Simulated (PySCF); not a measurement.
Job file and geometry (Å, from GFN2-xTB) of an NMR shielding run on `C[Si@H](CCC)[SiH2][GeH3]`, C₄H₁₆GeSi₂, GIAO PBE0/pcSseg-1 NMR shielding, non-relativistic, gas phase (PySCF); density fitting, a coarse starting grid and PySCF grid level 2 are the driver's defaults:

```
$ OMP_NUM_THREADS=1 python probes_run.py task.json out

{"job": {"kind": "nmr", "xc": "PBE0", "basis": "pcSseg-1"}, "charge": 0, "multiplicity": 1}
C     -2.768938     1.205832     0.788151
C     -1.683744     0.135796     0.767354
C     -1.113523    -0.075435    -0.630670
Si     0.242194    -1.420848    -0.672320
C      0.928301    -1.518561    -2.446667
Si     1.919476    -0.820438     0.826365
Ge     2.316222     1.490072     0.750915
H     -2.374285     2.151151     0.421107
H     -3.604277     0.914359     0.154455
H     -3.142364     1.359649     1.798261
H     -2.094976    -0.805570     1.139064
H     -0.876829     0.431774     1.445307
H     -0.697647     0.872326    -0.985418
H     -1.929470    -0.328450    -1.310596
H     -0.396196    -2.717773    -0.366420
H      1.433783    -0.597807    -2.725369
H      0.142879    -1.694527    -3.175621
H      1.647753    -2.326186    -2.537885
H      3.199034    -1.491335     0.557190
H      1.601126    -1.162313     2.219991
H      1.159796     2.365197     1.149404
H      2.649662     2.021706    -0.617320
H      3.437272     2.038366     1.589259
```

Task: What does the program print?

Result: 
```
coarse grid: 80512 points
cycle   1  E = -2816.9961766957  dE = -4.980e-01  |g| = 9.331e-01  |ddm| = 4.169e+00
cycle   2  E = -2816.9692921064  dE =  2.688e-02  |g| = 9.347e-01  |ddm| = 1.063e+00
cycle   3  E = -2817.0839817395  dE = -1.147e-01  |g| = 8.002e-02  |ddm| = 6.834e-01
cycle   4  E = -2817.0852284733  dE = -1.247e-03  |g| = 2.153e-02  |ddm| = 9.978e-02
cycle   5  E = -2817.0853451572  dE = -1.167e-04  |g| = 5.525e-03  |ddm| = 2.737e-02
cycle   6  E = -2817.0853519663  dE = -6.809e-06  |g| = 1.003e-03  |ddm| = 6.158e-03
final grid: 167680 points
cycle   7  E = -2817.0852389856  dE = -6.462e-08  |g| = 1.113e-03  |ddm| = 3.282e-03
cycle   8  E = -2817.0852388316  dE =  1.540e-07  |g| = 1.400e-03  |ddm| = 2.786e-03
cycle   9  E = -2817.0852393318  dE = -5.002e-07  |g| = 9.928e-05  |ddm| = 1.424e-03
cycle  10  E = -2817.0852393344  dE = -2.637e-09  |g| = 1.648e-05  |ddm| = 1.417e-04
cycle  11  E = -2817.0852393345  dE = -7.185e-11  |g| = 3.408e-06  |ddm| = 1.935e-05
converged SCF energy = -2817.0852393345

GIAO shielding tensors (ppm)
atom      isotropic    diamagn.    paramagn.     s11        s22        s33       span
  0 C      165.800     245.578     -79.778    150.980    158.148    188.272     37.292
  1 C      162.635     249.883     -87.247    155.208    160.318    172.379     17.171
  2 C      166.266     256.651     -90.385    152.623    159.582    186.592     33.969
  3 Si     387.757     881.762    -494.005    355.055    387.403    420.813     65.758
  4 C      191.485     252.834     -61.349    185.718    192.903    195.835     10.117
  5 Si     473.172     881.721    -408.549    464.373    470.356    484.786     20.413
  6 Ge    1713.385    2758.742   -1045.358   1682.497   1705.279   1752.378     69.881
  7 H       30.741      30.133       0.608     26.421     29.875     35.928      9.506
  8 H       30.734      28.929       1.805     26.483     28.554     37.164     10.681
  9 H       30.368      28.017       2.351     25.554     27.349     38.203     12.649
 10 H       30.405      32.547      -2.142     24.989     30.651     35.575     10.586
 11 H       30.481      34.489      -4.008     24.468     31.118     35.856     11.389
 12 H       31.143      36.213      -5.070     28.603     30.494     34.331      5.728
 13 H       30.868      34.085      -3.217     25.751     30.398     36.456     10.705
 14 H       27.320      30.723      -3.403     24.129     25.192     32.639      8.510
 15 H       31.507      32.224      -0.717     26.451     30.760     37.310     10.859
 16 H       31.370      30.208       1.162     26.180     28.673     39.256     13.075
 17 H       31.592      29.144       2.447     26.555     28.566     39.654     13.099
 18 H       28.374      29.731      -1.357     24.223     25.825     35.075     10.852
 19 H       28.190      29.935      -1.745     24.803     25.349     34.417      9.614
 20 H       28.638      31.417      -2.780     21.031     24.876     40.007     18.976
 21 H       28.616      30.834      -2.218     21.691     23.891     40.268     18.577
 22 H       28.445      29.381      -0.936     21.603     22.062     41.671     20.068
```

Relativistic effects, spin–orbit coupling among them, are left out; they matter for Ge and for the light atoms bonded to it.

Size and cost of the density-fitted run: 237 basis functions, 81 s wall time on 1 thread of an Arm Neoverse V1, shared host; peak memory 1.1 GiB.
